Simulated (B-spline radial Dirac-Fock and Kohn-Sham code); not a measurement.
Model: Dirac-Fock (average of configuration) total-energy differences with a finite nucleus, the Breit interaction including its frequency dependence, and self-energy and vacuum-polarisation corrections. Program: a radial finite-basis atomic code. Free atoms and ions in their tabulated ground configurations, energies from the vacuum level.

Task: Order these levels by binding energy, lowest first.
A. Ag³⁺ 4s
B. Sr 3s
C. Os⁷⁺ 5p3/2
D. Os⁴⁺ 4d3/2
E. Hf⁵⁺ 4d5/2
F. Es²⁺ 5p1/2

Result: C (149.5 eV), A (152.0 eV), E (291.9 eV), D (354.9 eV), B (369.8 eV), F (377.2 eV).

Values without a named source are computed, but for edge energies of neutral atoms, which are taken from tables.
